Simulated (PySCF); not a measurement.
Constitutional and geometric isomers with formula CH6OSi. Isolated molecules, 0 K electronic values unless said otherwise. One relaxed conformer stands for each flexible species; it need not be the lowest. Strings in code marks are SMILES.

The HOMO–LUMO gap from two functionals at the same geometries (r2SCAN-D4/def2-TZVP), both in PySCF: PBE-D3(BJ)/def2-TZVP and r2SCAN-D4/def2-TZVP. 

| species | r2SCAN-D4/def2-TZVP (eV) |
|---|---|
| `[SiH3]CO` (H–O–C–Si torsion 60°) | 6.50 |
| `CO[SiH3]` | 6.89 |
| `O[SiH2]C` (C–Si–O–H torsion 70°) | 7.47 |

**Question.** What does PBE-D3(BJ)/def2-TZVP give for each?

**Answer.** 
- `[SiH3]CO` (H–O–C–Si torsion 60°): 5.65
- `CO[SiH3]`: 6.09
- `O[SiH2]C` (C–Si–O–H torsion 70°): 6.54
Over these rows, drawn at random from the members with no instability flagged (it was tested for open shells, ions and some series alone), PBE minus r2SCAN-D4: mean -0.86 eV, from -0.93 eV to -0.80 eV.
